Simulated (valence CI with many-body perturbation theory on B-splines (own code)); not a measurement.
Values are calculated unless marked as measured or tabulated.
Ds⁹⁷⁺: magnetic and hyperfine properties of the levels

Level of theory: valence CI with perturbative core correlation (CI+MBPT): three valence electrons over a frozen Dirac-Fock core [Ne], a basis of 11 s, 11 p, 9 d, 7 f, 5 g, 2 h, 1 i functions for each j, with the one-electron correlation potential Σ1, the two-electron term Σ2, the three-electron term Σ3, Breit, model QED; selected CI, second order for the rest (own B-spline code, finite nucleus).

No measured spectrum was set against this ion. As an estimate, large intervals hold to a few tenths of a per cent, small ones and those within an open d or f shell to about a per cent.

A/g_I is the dipole constant over the nuclear g factor μ/I (μ in nuclear magnetons, uniformly magnetised nucleus), B/Q the quadrupole constant per barn. Both hold the static response of the core; the bare values leave it out. Large factors of s and p1/2 electrons are usually good to 5 to 10 %; those of open d and f shells near neutrality can be off by tens of per cent, and small factors of p3/2, d and f electrons come from cancelling terms and can be off by a factor of two or in sign, in half-filled shells by more. B is blank for J = 1/2, where it vanishes, and for nearly pure S terms. Energies count from the lowest level.

Levels are named by their leading jj configuration (3d3/2^4 stands for four electrons in 3d with j = 3/2), which in mixed levels can hold well under half, so a name can repeat and another be missing. Letters in brackets count levels of one name in rising energy.

```
                        Level  E (eV)      g  A/g_I (MHz)  A/g_I bare  B/Q (MHz/b)  B/Q bare
           (3s^2 3p1/2) J=1/2     0.0  0.615     2.53e+07    2.49e+07                       
           (3s 3p1/2^2) J=1/2   322.7  1.980     5.93e+07    5.83e+07                       
           (3s^2 3p3/2) J=3/2  2731.3  1.300       919000      909000      2080000   2060000
   (3s 3p1/2 3p3/2) J=3/2 [a]  2997.0  1.563      9970000     9800000      1730000   1710000
       (3s 3p1/2 3p3/2) J=5/2  3028.6  1.297     1.75e+07    1.72e+07      1950000   1930000
   (3s 3p1/2 3p3/2) J=3/2 [b]  3051.5  0.961      3310000     3270000       656000    654000
       (3s 3p1/2 3p3/2) J=1/2  3079.2  1.298    -2.67e+07   -2.63e+07                       
           (3s^2 3d3/2) J=3/2  3133.7  0.838        65900       94400       624000    625000
   (3s 3p1/2 3d3/2) J=3/2 [a]  3341.9  0.576     -3900000    -3800000       470000    474000
       (3s 3p1/2 3d3/2) J=5/2  3376.5  0.980     1.72e+07    1.70e+07       315000    323000
        (3p1/2^2 3p3/2) J=3/2  3381.0  1.165      5230000     5150000      1370000   1360000
       (3s 3p1/2 3d3/2) J=1/2  3427.9  0.413    -2.74e+07   -2.69e+07                       
   (3s 3p1/2 3d3/2) J=3/2 [b]  3453.8  1.240     1.15e+07    1.13e+07       733000    729000
           (3s^2 3d5/2) J=5/2  3611.1  1.170       235000      243000       384000    385000
        (3p1/2^2 3d3/2) J=3/2  3729.7  0.764       500000      510000       383000    391000
   (3s 3p1/2 3d5/2) J=5/2 [a]  3882.7  1.334      4980000     4910000       359000    360000
       (3s 3p1/2 3d5/2) J=7/2  3909.7  1.205     1.22e+07    1.21e+07       251000    253000
   (3s 3p1/2 3d5/2) J=5/2 [b]  3927.8  1.014       205000      227000       327000    327000
       (3s 3p1/2 3d5/2) J=3/2  3931.8  1.113    -1.65e+07   -1.63e+07       202000    203000
        (3p1/2^2 3d5/2) J=5/2  4265.1  1.170       156000      180000       328000    330000
           (3s 3p3/2^2) J=5/2  5747.2  1.426     1.26e+07    1.24e+07       146000    145000
           (3s 3p3/2^2) J=1/2  5810.9  1.939     5.95e+07    5.85e+07                       
           (3s 3p3/2^2) J=3/2  5822.4  1.171    -1.08e+07   -1.06e+07      -121000   -120000
   (3s 3p3/2 3d3/2) J=5/2 [a]  6075.7  1.188      9530000     9380000       130000    129000
        (3p1/2 3p3/2^2) J=3/2  6094.6  1.401      3900000     3840000      -162000   -163000
   (3s 3p3/2 3d3/2) J=1/2 [a]  6111.7  2.107     3.74e+07    3.67e+07                       
   (3s 3p3/2 3d3/2) J=3/2 [a]  6115.8  1.218     -2040000    -1990000       140000    135000
       (3s 3p3/2 3d3/2) J=7/2  6123.1  1.174      9080000     8940000      2450000   2430000
        (3p1/2 3p3/2^2) J=1/2  6126.4  0.611      9820000     9690000                       
   (3s 3p3/2 3d3/2) J=5/2 [b]  6132.6  1.097      1050000     1050000      1290000   1280000
   (3s 3p3/2 3d3/2) J=3/2 [b]  6177.9  1.011      3290000     3250000      -991000   -980000
   (3s 3p3/2 3d3/2) J=5/2 [c]  6194.9  1.001       -98300      -77600       768000    769000
   (3s 3p3/2 3d3/2) J=1/2 [b]  6211.2  0.609     1.86e+07    1.83e+07                       
(3p1/2 3p3/2 3d3/2) J=5/2 [a]  6408.0  0.940      6200000     6110000      -143000   -139000
(3p1/2 3p3/2 3d3/2) J=3/2 [a]  6424.5  0.849      3530000     3490000     -1140000  -1130000
(3p1/2 3p3/2 3d3/2) J=1/2 [a]  6430.9  0.159     1.28e+07    1.26e+07                       
    (3p1/2 3p3/2 3d3/2) J=7/2  6438.5  0.980      4190000     4140000      2410000   2400000
           (3s 3d3/2^2) J=3/2  6469.3  0.804     -7380000    -7240000       106000    103000
(3p1/2 3p3/2 3d3/2) J=5/2 [b]  6475.4  1.070      1370000     1360000      1460000   1460000
(3p1/2 3p3/2 3d3/2) J=1/2 [b]  6482.8  1.715     1.99e+07    1.96e+07
```

Timing: the calculation behind this needed 83 s (wall time) on one thread of Arm Neoverse V2. The host was shared with other jobs.
